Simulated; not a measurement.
Ideal-gas functions of CH2GeO2, SMILES `O=[C]1[O][GeH2]1` at 500 K and 1 bar, from a frequency run at PBE0-D4/def2-TZVP.

Molar mass 118.64 g/mol, point group Cs (symmetry number 1), electronic degeneracy 1, moments of inertia 31.229, 157.993, 182.713 u Å². Harmonic wavenumbers (cm⁻¹, unscaled): 274, 323, 336, 557, 600, 606, 753, 864, 1193, 1983, 2141, 2170.

Use S(trans) = R[1.5 ln M + 2.5 ln T − 1.1517]; rotational temperatures θ = 24.2544 K / I; S(rot) = R[ln(√π/σ · √(T³/θAθBθC)) + 1.5]; for each mode x = 1.438777 ν̃/T, S = R[x/(eˣ − 1) − ln(1 − e⁻ˣ)] and H = RT x/(eˣ − 1); 1 cm⁻¹ = 0.0119627 kJ/mol; R = 8.31446 J/(mol·K).

Task: By hand: the entropy, in J/(mol·K).

Result: Translation 179.2. Rotation: θ = 0.7767, 0.1535, 0.1327 K, giving 112.0. Vibration, mode by mode: 10.50, 9.22, 8.91, 5.23, 4.74, 4.67, 3.34, 2.60, 1.23, 0.19, 0.13, 0.12, in all 50.9. Electronic 0.0. Sum 342.1 J/(mol·K).

Task: By hand: H − E and G − E in kJ/mol, counted from the electronic energy.

Result: Zero-point energy ½ × 11800 × 0.0119627 = 70.6; thermal vibration 15.3; translation, rotation and pV give 4 RT = 16.6. H − E = 102.5 kJ/mol, and G − E = 102.5 − 500 × 342.1/1000 = -68.5 kJ/mol.

Vibration gives 15 % of the entropy.

Wall-clock times of runs on this molecule (6 atoms): PBE0-D4/def2-TZVP relaxation, 68 s; PBE0-D4/def2-TZVP vibrational analysis, 3.4 min. They ran on 2 threads of Intel Xeon at 2.5 GHz. The hosts were shared, so the times are rough. The program was a development build.
